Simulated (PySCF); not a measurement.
Gas-phase reaction: GaH₃ + 3 C₄H₆ (cyclic) = Ga(CH₃)₃ + 3 C₃H₄ (allene)

Energies from PySCF, thermal terms from the rigid-rotor harmonic-oscillator model, ideal gas at 1 bar. † marks an energy on the PBE0/def2-TZVP geometry and frequencies; other levels use their own. MP2 freezes the core. All species are closed-shell singlets. B3LYP is the form with VWN-RPA correlation. Ga: all electrons, no relativistic terms. GaH₃: computed as isolated molecules; such fragments, hydroxides, amides, oligomers or adducts are transient or little studied in the gas. MP2 isn't extrapolated to the basis-set limit.

```
level               ΔH°(298 K), kJ
------------------  --------------
B3LYP/def2-TZVP†        (withheld)
BLYP/def2-TZVP†         (withheld)
HF/def2-TZVP†                  -90
MP2/def2-SVP†           (withheld)
PBE/def2-SVP                   -30
PBE/def2-TZVP†                 -88
PBE0/def2-QZVP†                -52
PBE0/def2-SVP†                   1
PBE0/def2-TZVP                 -51
ωB97M-V/def2-TZVP†             -72
ωB97X-V/def2-TZVP†      (withheld)
```

Q: Fill in the missing entries.

A: 
- B3LYP/def2-TZVP†, ΔH°(298 K), kJ: -134
- BLYP/def2-TZVP†, ΔH°(298 K), kJ: -174
- MP2/def2-SVP†, ΔH°(298 K), kJ: -2
- ωB97X-V/def2-TZVP†, ΔH°(298 K), kJ: -41
